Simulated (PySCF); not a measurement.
Ligands exchanged one at a time, Sn OCH3-C2H5. Isolated molecules, 0 K electronic values unless said otherwise. One relaxed conformer stands for each flexible species; it need not be the lowest. Strings in code marks are SMILES.

The four lowest singlet excitations (Tamm–Dancoff). These are B3LYP-D3(BJ)/def2-TZVP // PBE0-D4/def2-SVP run with PySCF 2.14.0 values and carry that method's errors. B3LYP has the VWN-RPA correlation part, as in Gaussian. Excitations are Tamm–Dancoff values on a coarser integration grid. The basis has no diffuse functions, so Rydberg states are missing or too high.

```csv
state,energy (eV),wavelength (nm),oscillator strength
S1,5.61,221,0.024
S2,5.66,219,0.024
S3,6.11,203,0.084
S4,6.21,200,0.000
```

Which member gives these states?
A. `C[CH2][Sn]([CH2]C)([CH2]C)[CH2]C`
B. `C[CH2][Sn]([O]C)([O]C)[O]C`
C. `C[CH2][Sn]([CH2]C)([O]C)[O]C`
D. `C[O][Sn]([O]C)([O]C)[O]C`

C, `C[CH2][Sn]([CH2]C)([O]C)[O]C`
